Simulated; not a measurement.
All-electron atom: Tm in [Xe] 4f13 6s1 6p1 (not the ground configuration).

Calculated with a radial shooting solver on a logarithmic mesh with Libxc functionals: scalar-relativistic Kohn-Sham, SCAN, spin-polarised, spherical densities, finite nucleus; open shells are filled with parallel spins first (spin-orbit coupling, left out, can overturn this in heavy ions); meta-GGA in the generalised Kohn-Sham scheme; Fermi nuclear charge, rms radius 5.2256 fm.

Energy parts (eV):
part                      energy
total                 -369202.94
kinetic                401237.30
electron-nucleus      -907300.50
Hartree                144651.04
exchange-correlation    -7790.78

Orbitals (lengths in bohr, moments of r in powers of bohr; r(90%) holds 90 % of the orbital's charge):
| orbital | occ. | eigenvalue (eV) | r(90%) |
|---|---|---|---|
| 1s up | 1 | -59358.73 | 0.0363 |
| 1s down | 1 | -59358.72 | 0.0363 |
| 2s up | 1 | -10039.97 | 0.131 |
| 2s down | 1 | -10039.94 | 0.131 |
| 2p up | 3 | -8860.914 | 0.123 |
| 2p down | 3 | -8860.883 | 0.123 |
| 3s up | 1 | -2268.198 | 0.324 |
| 3s down | 1 | -2267.677 | 0.323 |
| 3p up | 3 | -1908.721 | 0.329 |
| 3p down | 3 | -1908.177 | 0.329 |
| 3d up | 5 | -1464.730 | 0.311 |
| 3d down | 5 | -1464.282 | 0.311 |
| 4s up | 1 | -453.0031 | 0.714 |
| 4s down | 1 | -451.8740 | 0.714 |
| 4p up | 3 | -334.3211 | 0.768 |
| 4p down | 3 | -333.2156 | 0.768 |
| 4d up | 5 | -176.3388 | 0.860 |
| 4d down | 5 | -175.2377 | 0.861 |
| 5s up | 1 | -55.6286 | 1.78 |
| 5s down | 1 | -55.5402 | 1.78 |
| 5p up | 3 | -28.7201 | 2.18 |
| 5p down | 3 | -28.5568 | 2.17 |
| 6s up | 1 | -5.3789 | 5.72 |
| 4f up | 7 | -4.9402 | 1.40 |
| 4f down | 6 | -3.9000 | 1.42 |
| 6p up | 1 | -2.0866 | 7.82 |

The highest occupied level is 6p up at -2.087 eV. The spin density at the nucleus is 37.36 e/bohr^3 (1s 0.11, 2s -0.36, 3s -4.68, 4s 2.45, 5s 3.28, 6s 36.57). The density falls to 0.001 e/bohr^3 at r = 5.26 bohr. The electron density at the nucleus is 1.002e+06 e/bohr^3 (large components only). Summed over all electrons, <r^2> = 85.63 bohr^2, which gives a Langevin (diamagnetic) susceptibility term of -67.8 x 10^-6 cm^3/mol. Spin moment in Bohr magnetons: 3.

Empty levels of this run are not shown, since the potential may be unsettled where no density lies.

The run behind this took 0.54 s (wall time) on one thread (processor not recorded).
